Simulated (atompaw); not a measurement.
Pseudopotential generation for platinum: PAW (atompaw), PBEsol, scalar-relativistic.

```json
{"Element": "platinum (Pt)", "Generator": "atompaw 4.2.0.5", "Type": "PAW", "Functional": "PBEsol", "Relativity": "scalar-relativistic", "Frozen core": "[Kr] 4d10 4f14", "Valence charge": "18", "Reference configuration": "5s2 5p6 5d9 6s0.5 6p0 (charge +0.5)", "Partial waves": "5s (bound): rc 1.55 bohr; 6s (bound): rc 1.80 bohr; 5p (bound): rc 1.80 bohr; 6p (bound, empty): rc 1.70 bohr; 5d (bound): rc 1.35 bohr; 5d channel at 4.35 Ry: rc 1.35 bohr", "Local potential": "troulliermartins scheme with l = 3 at 1 Ry, radius 1.70 bohr", "Core correction": "smooth core density matched at 1.40 bohr", "Augmentation charge": "sinc compensation charge, radius 1.55 bohr; PAW radius 1.80 bohr; waves and projectors: custom rrkj gramschmidtortho"}
```

All-electron outer shells of the reference configuration (PBEsol, scalar-relativistic, ld1.x):

```json
{"shell": "4d", "level (eV)": "-310.62", "outermost node (bohr)": "0.20", "outermost maximum (bohr)": "0.42"}
{"shell": "5s", "level (eV)": "-105.85", "outermost node (bohr)": "0.49", "outermost maximum (bohr)": "0.87"}
{"shell": "4f", "level (eV)": "-74.08", "outermost node (bohr)": "–", "outermost maximum (bohr)": "0.38"}
{"shell": "5p", "level (eV)": "-60.03", "outermost node (bohr)": "0.53", "outermost maximum (bohr)": "0.98"}
{"shell": "5d", "level (eV)": "-10.11", "outermost node (bohr)": "0.57", "outermost maximum (bohr)": "1.26"}
{"shell": "6s", "level (eV)": "-9.20", "outermost node (bohr)": "1.14", "outermost maximum (bohr)": "2.32"}
{"shell": "6p", "level (eV)": "-3.52", "outermost node (bohr)": "1.36", "outermost maximum (bohr)": "3.26"}
```

**Question.** Estimate the cutoffs (Ry, on a coarse ladder) from which the occupation-weighted sum of valence levels, in a spherical-Bessel basis at the reference potential, stays within 10 and 1 mRy of its value at 400 Ry.

**Answer.** 55 Ry and 100 Ry.

**Question.** What does a ghost test show?

**Answer.** No extra level below or beside the all-electron valence levels (s, p, d, f tested).

**Question.** Is the overlap operator S = 1 + Σ q|β⟩⟨β| positive definite (Bessel basis up to 400 Ry)?

**Answer.** Barely: its lowest eigenvalue is 0.017 (p channel).

**Question.** Which valence shell sets the plane-wave cutoff?

**Answer.** 5d: its level needs 55 Ry to come within 1 mRy, against 35 Ry for 6s.

Time and hardware: the atompaw run behind this needed 12 s of wall time on one thread (processor not recorded).
